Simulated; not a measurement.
Kr II, configuration [Ar] 3d10 4s1.75 4p5 5s0.25 (fractional occupations, a model configuration). All-electron calculation, Dirac Kohn-Sham, RPBE, spin-unpolarised, spherical densities, finite nucleus; open shells are shared between the two j in proportion to 2j + 1; Fermi nuclear charge, rms radius 4.1884 fm. Program: a radial shooting solver on a logarithmic mesh with Libxc functionals.

X-ray form factor f0, the Fourier transform of the density (f0(0) = 35):

| sin(theta)/lambda (1/angstrom) | f0 (electrons) |
|---|---|
| 0.05 | 34.369 |
| 0.1 | 32.766 |
| 0.15 | 30.687 |
| 0.2 | 28.489 |
| 0.25 | 26.397 |
| 0.3 | 24.518 |
| 0.4 | 21.405 |
| 0.5 | 18.847 |
| 0.6 | 16.563 |
| 0.8 | 12.637 |
| 1 | 9.764 |
| 1.25 | 7.580 |
| 1.5 | 6.391 |
| 2 | 5.068 |

The calculation behind this took 0.11 s of wall time on one thread of Arm Neoverse V2. The host was shared with other jobs, which can slow a run.
